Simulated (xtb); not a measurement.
Input for xtb:
```
$ xtb mol.xyz --gfn 0 --uhf 1 --ohess --json

# file mol.xyz
5

C     -1.69798252     0.23809612     0.21380316
C     -0.49840540     0.65244527     0.26932677
Cl     0.92154321    -0.37602988    -0.20355303
H     -2.34367442    -0.56836796    -0.02296368
H     -0.14423266     1.61762752     0.58458570
```

Task: What does this run give for the total energy at the end of the optimisation, zero-point energy, harmonic frequencies (imaginary ones negative)?

Result: 
```
Item                                                                                          Result
----------------------------------------------  ----------------------------------------------------
total energy at the end of the optimisation                                               -9.5122 Eh
zero-point energy                                                                      17.1 kcal/mol
harmonic frequencies (imaginary ones negative)  278, 437, 512, 676, 853, 1109, 1653, 3181, 3267 cm⁻¹
```
